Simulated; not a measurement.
Program: an electronic-structure code.

Input file:

```yaml
crystal:
  lattice:
    - [7.5, 0.0, 0.0]
    - [-3.75, 6.495191, 0.0]
    - [0.0, 0.0, 13.9]
  atoms:
    - { symbol: Pt, position: [0.02707417, 0.02689277, 0.16541045] }
    - { symbol: Se, position: [0.36043939, 0.19401444, 0.25995751] }
    - { symbol: Se, position: [0.19627159, 0.35826498, 0.07028212] }
    - { symbol: Pt, position: [0.02606339, 0.524897, 0.16296695], spin: 0.05 }
    - { symbol: Se, position: [0.35871859, 0.6928307, 0.25907731] }
    - { symbol: Se, position: [0.19384119, 0.86093975, 0.07052784] }
    - { symbol: Pt, position: [0.52618478, 0.02655223, 0.1654488] }
    - { symbol: Se, position: [0.8601582, 0.19373964, 0.25868451] }
    - { symbol: Se, position: [0.68834945, 0.35773213, 0.06993486] }
    - { symbol: Pt, position: [0.52698464, 0.527441, 0.16583136] }
    - { symbol: Se, position: [0.86070802, 0.69296998, 0.25826207] }
    - { symbol: Se, position: [0.69319405, 0.86040012, 0.07110763] }
    - { symbol: "N", position: [0.63238626, 0.69264163, 0.41428355], spin: 0.2 }
    - { symbol: O, position: [0.70255086, 0.79975503, 0.48016714], spin: 0.16 }
magnetization:
  spin_polarized: true
basis:
  ecutwfc: 420.0
kpoints:
  mp_grid: { grid: [2, 2, 1] }
hamiltonian:
  xc: pbe
scf:
  occupations: { method: fermi_dirac, width: 0.02 }
  lower_state_search: "off"
  max_iter: 57
neb:
  images: 5
  f_tol: 0.05
  initial_path: idpp
  max_iterations: 8
  final_atoms:
    - { symbol: Pt, position: [0.02707417, 0.02689277, 0.16541045] }
    - { symbol: Se, position: [0.36043939, 0.19401444, 0.25995751] }
    - { symbol: Se, position: [0.19627159, 0.35826498, 0.07028212] }
    - { symbol: Pt, position: [0.02606339, 0.524897, 0.16296695] }
    - { symbol: Se, position: [0.35871859, 0.6928307, 0.25907731] }
    - { symbol: Se, position: [0.19384119, 0.86093975, 0.07052784] }
    - { symbol: Pt, position: [0.52618478, 0.02655223, 0.1654488] }
    - { symbol: Se, position: [0.8601582, 0.19373964, 0.25868451] }
    - { symbol: Se, position: [0.68834945, 0.35773213, 0.06993486] }
    - { symbol: Pt, position: [0.52698464, 0.527441, 0.16583136] }
    - { symbol: Se, position: [0.86070802, 0.69296998, 0.25826207] }
    - { symbol: Se, position: [0.69319405, 0.86040012, 0.07110763] }
    - { symbol: "N", position: [0.63238626, 0.69264163, 0.41428355] }
    - { symbol: O, position: [0.70255086, 0.79975503, 0.48016714] }
  order_check: true
```

Launched with:

```bash
$ dft run input.yaml --threads 4 --pin off --max-ram 10240MiB --backend cpu --events-out ev --progress --plain --runs-dir out
```

What does the program answer?

The input was rejected before any iteration.

```
Error: invalid value for `neb.final_atoms`: is identical to crystal.atoms — the two endpoints must differ for a path to exist
```

Run time: the PBE path search behind this (14 atoms in its input) lasted 0.03 s of wall time on 4 threads of AMD EPYC 9R14 (Zen 4). The host was shared with other jobs. The program was a development build.
